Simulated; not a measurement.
Species: hydrogen fluoride with 4 H2O, sum formula H9O4F, charge 0, multiplicity 1. SMILES: F.O.O.O.O

Atoms: F1, H2, O3, H4, H5, O6, H7, H8, O9, H10, H11, O12, H13, H14. Bonds: F1-H2, O3-H4, O3-H5, O6-H7, O6-H8, O9-H10, O9-H11, O12-H13, O12-H14.

Optimised bond lengths (Å) and angles (degrees) at several levels: SVWN5/def2-TZVP with the program; B3LYP-D3(BJ)/def2-TZVP with the program; PBE0/def2-TZVP with the program.

```tsv
coordinate	SVWN5/def2-TZVP	B3LYP-D3(BJ)/def2-TZVP	PBE0/def2-TZVP
F1-H2	1.093	0.987	0.986
O3-H4	1.064	0.992	0.991
O3-H5	0.971	0.962	0.959
O6-H7	1.031	0.979	0.978
O9-H10	1.081	0.996	0.996
O9-H11	0.971	0.961	0.959
O12-H14	1.051	0.988	0.987
H4-O3-H5	107.4	106.0	105.8
H7-O6-H8	107.4	106.1	105.9
```
